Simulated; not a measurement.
## Telling isomers of C3H2Sn apart by their spectra

These gas-phase data were calculated for one isomer of C3H2Sn at B3LYP-D3(BJ)/def2-SVP (harmonic, unscaled wavenumbers; equilibrium rotational constants with average atomic masses):

```
rotational constants            : 285.1, 1.331, 1.325 GHz
all wavenumbers above 1500 cm⁻¹ : 3223, 3133, 2009
```

Candidates:

(1) `C#C[CH]=[Sn]`, a singlet
(2) `C=C=[C]=[Sn]`, a singlet

Question: Which structure fits?

Answer: Candidate (2). No mode falls between 3300 and 3560 cm⁻¹, where the ≡C–H stretch of (1) would stand.

The same quantities for all candidates:

|  | rotational constants (GHz) | wavenumbers above 1500 cm⁻¹ | E above the lowest, B3LYP-D3(BJ)/def2-SVP (kcal/mol) |
| --- | --- | --- | --- |
| (1) | 24.13, 1.826, 1.698 | 3474, 3130, 2124 | 9.4 |
| (2) | 285.1, 1.331, 1.325 | 3223, 3133, 2009 | 0.0 |

Atoms past krypton carry core potentials. Programs: an electronic-structure code.

Run times: 4 timed runs behind this (inputs of 6 atoms) took 17 to 82 s of wall time each, on one thread of Arm Neoverse V1. The hosts were shared, and the program was a development build.
